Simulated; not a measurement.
Reactions of AlH6NSeSi (`[SiH3][NH][AlH][SeH]`).

Calculated with an electronic-structure code (gas phase, PBE0-D4/def2-TZVP geometries, no zero-point term in ΔE). CCSD(T)/CBS adds triple-zeta CCSD(T) − MP2 to the extrapolated MP2 energy (def2 sets, frozen cores). This one scheme is used for every species. For Se outer-core shells are correlated without core-valence functions, which leaves a few kJ/mol of doubt a bond. Scalar relativity is left out up to krypton. One conformer a species, not always the lowest.

Question: Order these by ΔE at CCSD(T)/CBS, lowest first. (Best estimate.)
A. `[SiH3][NH][AlH][SeH]` → `[NH2][AlH][SeH]` + `[SiH2]`
B. `[SiH3][NH][AlH][SeH]` + `C[SeH]` → `C[Se][SiH3]` + `[NH2][AlH][SeH]`
C. `[SiH3][NH][AlH][SeH]` + `C=C[SiH2]O` → `O[SiH2]/C=C/[SeH]` + `[AlH2][NH][SiH3]`
D. `[SiH3][NH][AlH][SeH]` + H–F → `[F][AlH][NH][SiH3]` + H₂Se
E. `[SiH3][NH][AlH][SeH]` + `F[SiH](Cl)Cl` → `F[Si]([SiH3])(Cl)Cl` + `[NH2][AlH][SeH]`
F. `[SiH3][NH][AlH][SeH]` + H–F → `[F][AlH][SeH]` + `N[SiH3]`
G. `[SiH3][NH][AlH][SeH]` + `CC` → `[AlH2][SeH]` + `CCN[SiH3]`
H. `[SiH3][NH][AlH][SeH]` → `N[SiH2][AlH][SeH]`

Answer: F (-76.3 kJ/mol), D (-61.4 kJ/mol), B (-6.1 kJ/mol), E (+57.0 kJ/mol), H (+111.6 kJ/mol), C (+159.3 kJ/mol), G (+180.0 kJ/mol), A (+291.1 kJ/mol).

Largest T1 diagnostic: 0.014, for `[SiH2]`.

Wall-clock times of runs on species here (2 to 13 atoms): PBE0-D4/def2-TZVP relaxation (19 runs), 0.76 s to 1.7 min each; PBE0-D4/def2-TZVP vibrational analysis (16 runs), 0.9 s to 5 min each. They ran on 2 to 4 threads of various AMD EPYC, Arm Neoverse and Intel Xeon processors (where recorded). Some hosts were shared, so the times are rough. The program was a development build.
